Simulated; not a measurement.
Reaction (substitution at a C–C bond): `CC[CH2][ZnH]` + `OC(F)(F)F` → `CCOC(F)(F)F` + `[CH3][ZnH]`

Program: an electronic-structure code. Geometries: PBE0-D4/def2-TZVP. ΔE: electronic, gas phase. CCSD(T)/CBS adds triple-zeta CCSD(T) − MP2 to the extrapolated MP2 energy (def2 sets, frozen cores). DFT in def2-TZVPP. B3LYP here is the variant with VWN-RPA as its local correlation; programs differ in this. Scalar relativity is left out up to krypton. Each species was taken in one conformer, which may not be the lowest.

(1) Is it downhill or uphill in electronic energy at CCSD(T)/CBS, and by how much? (An estimate is asked.)

(2) What do these levels give: ωB97X-V, B2PLYP, PBE, PBE0, B3LYP, MP2/def2-QZVPP? (Best estimate.)

Largest T1 diagnostic among the species: 0.014.

## Answers

(1) The calculation gave: Uphill: ΔE = +11.7 kJ/mol.

(2) The program gave: ωB97X-V 4.7, B2PLYP 6.5, PBE 9.9, PBE0 10.9, B3LYP 2.8, MP2/def2-QZVPP 16.6 kJ/mol.

The D4 term adds +3.7 kJ/mol with B3LYP and +1.8 kJ/mol with PBE0; it sums over pairs of atoms, weighted by their polarisabilities, and B3LYP, whose exchange is more repulsive, gets the larger term. In def2-TZVPP, CCSD(T) changes the Hartree–Fock value by +13.1 kJ/mol (the triples alone add +0.9 kJ/mol) and MP2 changes it by +18.5 kJ/mol.

Wall times of runs on species here: PBE0-D4/def2-TZVP vibrational analysis (3 runs), 20 s to 1.7 min each. They ran on 2 to 4 threads of Arm Neoverse V2 (where recorded), plus one NVIDIA H100 GPU for one of the runs. Some shared hosts and GPUs; development build.
